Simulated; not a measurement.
Reactions of H4SSeSi (`S[SiH2][SeH]`).

Program: an electronic-structure code. Geometries: PBE0-D4/def2-TZVP. ΔE: electronic, gas phase. CCSD(T)/CBS adds triple-zeta CCSD(T) − MP2 to the extrapolated MP2 energy (def2 sets, frozen cores). For Br, Se outer-core shells are correlated without core-valence functions, which leaves a few kJ/mol of doubt a bond. Scalar relativity is left out up to krypton. One conformer a species, not always the lowest.

Question: Order these by ΔE at CCSD(T)/CBS, lowest first. (Estimate.)
A. `S[SiH2][SeH]` + `OPO` → `OP(O)[SeH]` + `[SiH3]S`
B. `S[SiH2][SeH]` + `[NH2][Al]([NH2])[Br]` → `[SeH][SiH2]Br` + `[NH2][Al]([NH2])[SH]`
C. `S[SiH2][SeH]` + `OCS` → `SCO[SiH2]S` + H₂Se
D. `S[SiH2][SeH]` + `CN(C)BF` → `CN(C)[SiH2]S` + `FB[SeH]`

Answer: C (-10.5 kcal/mol), B (+5.1 kcal/mol), A (+9.0 kcal/mol), D (+18.8 kcal/mol).

Largest T1 diagnostic: 0.013, for `OPO`.

Wall-clock times of runs on species here: PBE0-D4/def2-TZVP vibrational analysis (11 runs), 4.5 s to 2.1 min each. They ran on 2 to 4 threads of various AMD EPYC, Arm Neoverse and Intel Xeon processors (where recorded). Some shared hosts; development build.
